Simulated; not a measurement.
C2H7AlClN. Total charge 0; spin multiplicity 1. The bonds changed during the relaxation, so this is another structure than the one it started from.

```xyz
12

N     0.897    1.263   -0.106
C     0.645    0.382   -1.328
Al   -0.796    0.178   -0.040
C    -0.697   -1.333    1.220
Cl   -1.781   -2.528    0.390
H     0.875    2.252   -0.314
H     1.757    1.052    0.381
H     0.586    0.983   -2.232
H     1.434   -0.360   -1.423
H    -2.071    1.117   -0.092
H     0.271   -1.824    1.329
H    -1.119   -1.181    2.213
```

(1) Give the diagnostics of a CCSD(T)/def2-TZVPP run (frozen core, the Gaussian-basis code of the program). (Estimate.)

Answers

(1) The calculation gave: T1 = 0.0098, largest single amplitude 0.010, largest double 0.020, (T) share of the correlation energy 3.9 %, 9 CCSD cycles. The RHF solution is stable towards an unrestricted one. T1 lies under the customary mark of 0.02 for closed shells.
